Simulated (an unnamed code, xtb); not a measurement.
GFN2-xTB against B3LYP (VWN5)-D3(BJ) for AlGaBr2, multiplicity 1. Each level is taken at its own relaxed geometries (xtb for GFN2-xTB; the unnamed code for the rest; where no basis is named, def2-TZVP; DFT functionals carry a dispersion term only where D3 is named).

The structure compared is the lowest at B3LYP (VWN5)-D3(BJ) among those that both levels reach and that pass the checks made (modes over 15 cm⁻¹, clear bonding, no singlet with degenerate open orbitals and, where defined, T1 under 0.022 for singlets or 0.03 for open shells and <S²> within 0.1 of the pure value). Its geometry at B3LYP (VWN5)-D3(BJ):

```xyz
4

Al     0.0204     0.0266    -1.9045
Ga    -0.0215    -0.0280     1.9511
Br     1.4816    -1.1377    -0.0233
Br    -1.4806     1.1392    -0.0233
```
Charge 0, spin multiplicity 1.

At GFN2-xTB another end (planar, 4 bonds (1 Al with 3 neighbours, 1 Br with 1 neighbour, 1 Br with 2 neighbours, 1 Ga with 2 neighbours); Cs) lies 2.9 kcal/mol lower (xTB's electronic state there is unchecked); it is left out because the other level gives no like end that passes the checks.

```tsv
quantity	GFN2-xTB	B3LYP (VWN5)-D3(BJ)	GFN2-xTB − B3LYP (VWN5)-D3(BJ)
mean Br–Al bond (Å)	2.565	2.651	-0.086
mean Br–Ga bond (Å)	2.769	2.718	+0.051
highest mode (cm⁻¹)	251	232	+19
harmonic zero-point energy (kcal/mol)	1.05	1.12	-0.07
```

From some starts the two end differently, for example:
- both ligands on one centre, atom Al1: GFN2-xTB gives planar, 4 bonds (1 Al with 3 neighbours, 1 Br with 1 neighbour, 1 Br with 2 neighbours, 1 Ga with 2 neighbours) (Cs minimum, after following an imaginary mode); B3LYP (VWN5)-D3(BJ) gives network as at the start; planar, 3 bonds (1 Al with 3 neighbours, 2 Br with 1 neighbour, 1 Ga with 1 neighbour) [Ga][Al]([Br])[Br] (C2v minimum, +7.8 kcal/mol above the structure compared).

The ab initio and DFT runs are restricted. Only some starts were tried; other isomers or loose complexes may lie lower. Modes are matched by rank, not by symmetry. 

B3LYP (VWN5)-D3(BJ) is itself an approximate functional, so these are differences between two approximations. Differences are taken before rounding.
Bonds are judged by distance (1.2 times the sum of covalent radii, 1.32 for bridging hydrogen, 1.5 where pieces are held stiffly; atoms across a flat four-ring of two O, N, S or halogen bridges, and doubly bridged s-block atoms, are not joined).
